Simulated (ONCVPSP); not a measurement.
## Pseudopotential generation for polonium: ONCV, BLYP, scalar-relativistic.

| Property | Result |
| --- | --- |
| Element | polonium (Po) |
| Generator | ONCVPSP 4.0.1 |
| Type | optimised norm-conserving Vanderbilt (ONCV) |
| Functional | BLYP |
| Relativity | scalar-relativistic |
| Frozen core | [Xe] 4f14 |
| Valence charge | 16 |
| Reference configuration | 5d10 6s2 6p4 |
| Partial waves | 6s: rc 1.45 bohr, ncon 4, nbas 9, qcut 3.6 1/bohr, 2 projectors, debl 0.6 Ha; 6p: rc 1.95 bohr, ncon 4, nbas 9, qcut 4.9 1/bohr, 1 projector; 5d: rc 1.85 bohr, ncon 4, nbas 9, qcut 6.6 1/bohr, 1 projector |
| Local potential | polynomial inside 0.90 bohr (lpopt 5, dvloc0 3 Ha) |
| Core correction | Teter function fitted to the true core (icmod 2), fcfact 0.45 |

Q: Does the generator finish with these settings?

A: No. ONCVPSP 4.0.1 stopped with "optimize: ERROR ps0norm > uunorm, code will stop": the continuity conditions at rc already need more norm inside rc than the all-electron wave has, so norm conservation cannot be met. It happened in the s channel.

Cost: the ONCVPSP run behind this lasted 0.53 s of wall time on one thread (processor not recorded).
